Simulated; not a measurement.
## Errors in the atomisation enthalpy at 298 K

8 molecules holding an element from Na to Cl; the atomisation enthalpy at 298 K in kJ/mol, computed less measured. Shapes, held fixed at every level: PBE0-D4/def2-TZVP. Flexible molecules stand in one conformer, not always the lowest. Thermal terms are harmonic and unscaled (PBE0-D4/def2-TZVP); the spin-orbit lowering of the free atoms is taken from their spectra. Programs: an electronic-structure code. Measured values: CRC Handbook of Chemistry and Physics.

Levels: A = PBE0-D4/def2-TZVPP; B = wB97M-V/def2-TZVPP; C = CCSD(T)/CBS estimate.

| molecule | from tabulated heats | A | B | C |
| --- | --- | --- | --- | --- |
| C2ClF3 (chlorotrifluoroethylene) | 2299 | +46 | +18 | -9 |
| C2HClF2 (SMILES FC(F)=CCl) | 2247 | +72 | +49 | +27 |
| C2Cl4F2 (1,1,1,2-tetrachloro-2,2-difluoroethane) | 2568 | +96 | +69 | +38 |
| C3H5Cl (2-chloropropene) | 3383 | +28 | +4 | -11 |
| C2H6OS (dimethyl sulfoxide) | 3419 | +5 | +4 | -3 |
| C3H6S2 (1,3-dithiolane) | 4003 | +26 | +1 | -25 |
| C2H6O3S (dimethyl sulfite) | 4250 | -16 | +1 | -14 |
| C4H8Cl2 (1,4-dichlorobutane) | 5037 | +43 | +12 | -8 |

Q: Sum up the errors.

A: 
```tsv
level	kind	mean error	mean absolute error	worst case
PBE0-D4/def2-TZVPP	global hybrid	+37.5	41.5	C2Cl4F2
wB97M-V/def2-TZVPP	range-separated hybrid	+19.8	19.8	C2Cl4F2
CCSD(T)/CBS estimate	coupled cluster or CI	-0.6	16.9	C2Cl4F2
```

On this set CCSD(T)/CBS estimate has the smallest mean absolute error and PBE0-D4/def2-TZVPP the largest. PBE0-D4/def2-TZVPP is too high in 7 of 8; wB97M-V/def2-TZVPP is too high in 8 of 8; CCSD(T)/CBS estimate is too low in 6 of 8. The heats of C2ClF3, C3H5Cl, C4H8Cl2 come from older tables and can be uncertain by 10 kJ/mol or more. Heats of the atoms come from ATcT where it has them. The levels differ in basis as well as in method. With so many references in doubt the order of the levels isn't settled. The tabulated values of C2HClF2, C2Cl4F2 are in doubt (older tables, estimates, or at odds with other calculations) and kept here. Over the 6 molecules whose values aren't doubted the mean absolute errors are A 27.3; B 6.7; C 11.7. The smallest two are near a tie. The CBS estimate extrapolates MP2 from def2-TZVPP and def2-QZVPP and adds CCSD(T) − MP2 in the triple-zeta set, cores frozen. The set is small.

Run times: 24 of the runs behind this (inputs of 6 to 14 atoms) took 1.3 s to 4.4 min of wall time each (median 7 s), on 1 to 4 threads of various AMD EPYC, Arm Neoverse and Intel Xeon processors, plus one NVIDIA H100 GPU for 6 of the runs. For example: PBE0-D4/def2-TZVPP single point (8 runs), 1.3 to 5.5 s each on 2 to 4 threads, plus one NVIDIA H100 GPU for 2 of the runs; PBE0-D4/def2-TZVP vibrational analysis (7 runs), 53 s to 4.4 min each on 2 to 4 threads, plus one NVIDIA H100 GPU for 2 of the runs. Each time covers all that its run computed. The hosts and some GPUs were shared, so the times are rough. The program was a development build.
